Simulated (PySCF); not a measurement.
H3B3O3, charge -1, doublet, geometry from GFN2-xTB (a state made from the parent by changing its charge; the spin is typed, not shown lowest) (in this run its highest filled SCF level lies above zero, so its values depend strongly on the basis, on diffuse functions most of all); B3LYP/3-21G (PySCF).

Starting point, a job that works:

Input for PySCF:
```python
from pyscf import gto, scf, dft

mol = gto.Mole()
mol.atom = '''
    B    -0.60728257    1.19685265    0.16902071
    O    -1.40348450    0.03382337    0.16762818
    B    -0.69503032   -1.15694414   -0.09071650
    O     0.61276089   -1.23313937   -0.19279040
    B     1.48170512   -0.05401672   -0.01105707
    O     0.70335584    1.19703216    0.07537462
    H    -1.20229179    2.23220637    0.28760299
    H    -1.36553159   -2.14663289   -0.19559398
    H     2.36980431    0.00323830   -0.82994389
'''
mol.basis = '3-21g'
mol.charge = -1
mol.spin = 1
mol.verbose = 4
mol.build()

mf = dft.UKS(mol)
mf.xc = 'b3lyp'
mf.kernel()
mf.analyze()
```

It converges to -300.62546 Eh.

Edit:
```diff
 mol.spin = 1
+mol.max_memory = 4
 mol.build()
```

Q: Predict the outcome of the edited job.

A: max_memory was typed in GB, but PySCF reads MB. The program accepts it and gives the same energy as the correct input, -300.62546 Eh, so here the slip does no harm.

Edit:
```diff
 mf.xc = 'b3lyp'
+mf.disp = 'd3-bj'
 mf.kernel()
```

Q: What happens when this is run?

A: The dispersion key is misspelt. The program stops before any SCF cycle: `ValueError: Unknown dispersion version d3-bj.`.

Edit:
```diff
-    H     2.36980431    0.00323830   -0.82994389
+H     2,36980431    0.00323830   -0.82994389
 '''
```

Q: Predict the outcome of the edited job.

A: A coordinate of atom 9 has a decimal comma. The run doesn't converge: `SCF not converged.`.

Edit:
```diff
 mf = dft.UKS(mol)
-mf.xc = 'b3lyp'
+mf.functional = 'b3lyp'
 mf.kernel()
```

Q: What happens when this is run?

A: The functional was set on a name that is no attribute, so the default LDA ran. The run ends without an error, but with the wrong result: -298.19320 Eh against -300.62546 Eh for the correct input (2.43 Eh). Signs: functional in use LDA,VWN in place of b3lyp.
